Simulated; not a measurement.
Spin polarisation of the 7p2 shell in neutral flerovium. Start: [Rn] 5f14 6d10 7s2 7p(up 1, down 1); electrons of 7p are moved from spin down to spin up, other shells keep equal spins. All-electron calculation, scalar-relativistic Kohn-Sham, SCAN, spin-polarised, spherical densities, finite nucleus; meta-GGA in the generalised Kohn-Sham scheme; Fermi nuclear charge, rms radius of each element as measured or else 0.836 A^(1/3) + 0.57 fm. Program: a radial shooting solver on a logarithmic mesh with Libxc functionals.

moment (Bohr magnetons),E - E(0) (eV),e(7p up) (eV),e(7p down) (eV),7s down minus up (eV)
0,0.000,-3.389,-3.389,0.000
0.5,-0.059,-3.600,-3.136,0.157
1,-0.225,-3.725,-2.876,0.288
1.5,-0.478,-3.766,-2.595,0.405

At moment 1.5 the spin-polarisation energy is -0.478 eV and the 7p exchange splitting 1.171 eV, that is 0.780 eV per Bohr magneton; E = -I m^2/4 would give I = 0.850 eV.

Cost: 5 timed runs behind this needed 0.32 to 0.34 s of wall time each (median 0.34 s), on one thread (processor not recorded).
